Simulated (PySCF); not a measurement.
## Static response to an electric field

Species: C6H6O2.
Geometry (GFN2-xTB, Å), atoms numbered from 1 in this order:
```
atom  x, y, z in Å
C1    -3.7303    0.2670    0.6587
C2    -2.6536   -0.2101    0.4519
C3    -1.3456   -0.7769    0.2050
C4    -0.2653    0.2856    0.1342
O5    -0.4118    1.4664    0.2685
O6     0.9215   -0.3115   -0.1097
C7     2.0445    0.4767   -0.2178
C8     3.2269   -0.0553   -0.4604
H9    -4.6766    0.6809    0.8392
H10   -1.0812   -1.4788    1.0017
H11   -1.3431   -1.3292   -0.7394
H12    1.8643    1.5365   -0.0895
H13    4.0982    0.5649   -0.5449
H14    3.3515   -1.1167   -0.5797
```

Level: PBE0/def2-SVPD (PySCF), static field, nuclei fixed, core orbitals frozen in the response. The polarisability tensor in these axes (au):

```
x   115.71  -9.47 -11.05
y    -9.47  67.13   2.97
z   -11.05   2.97  53.08
```

Task: What are the eigenvalues, a third of the trace, and Δα (Δα² = ½Σ(αi − αj)² over the three pairs)?

Result: Principal values 51.07, 65.40 and 119.45 au; mean 78.64 au = 11.65 Å³ = 12.97 × 10⁻⁴⁰ C²·m²/J; Δα = 62.46 au (79 % of the mean).

Task: What is the dipole moment, and where does it point?

Result: (0.78, -1.79, -0.29) D, 1.98 D in size, pointing from the negative to the positive side. Measured along this direction, the outermost atoms are H9 at the negative end and H14 at the positive end.

Task: Find the Langevin capture rate constant for O2+ (31.990 u) meeting this molecule (110.037 u), k = 2.342 × 10⁻⁹ cm³/s × √(α in Å³ / reduced mass in u).

Result: The reduced mass is 24.78 u, so k = 1.61 × 10⁻⁹ cm³/s. The formula leaves out the permanent dipole, which adds to the capture rate.

Task: Sum over states: ᾱ = Σ f/ω², ω in Eh. What share falls to these 8 lowest TDDFT singlets (eV, f)? 5.79, 0.0006; 6.18, 0.3084; 6.45, 0.0001; 6.50, 0.0531; 6.73, 0.0001; 7.02, 0.0014; 7.05, 0.0024; 7.14, 0.0188.

Result: They add up to 7.25 au, 9.2 % of the 78.64 au; the largest single term is 5.97 au, from the state at 6.18 eV. Terms in order: 0.01, 5.97, 0.00, 0.93, 0.00, 0.02, 0.04, 0.27 au. Higher excitations give the rest. The strengths listed sum to 0.385.

Task: Molar refractivity from α?

Result: Lorentz–Lorenz: R = (4π/3)N_A α = 2.5225 cm³/(mol·Å³) × 11.65 Å³ = 29.4 cm³/mol, in the limit of long wavelengths.

The structure is a single GFN2-xTB conformer in the gas phase; no vibrational or solvent corrections.

The run behind these numbers computed excited states as well. Hardware: one thread, Arm Neoverse V1, shared host. Cost: 36 s of wall time.
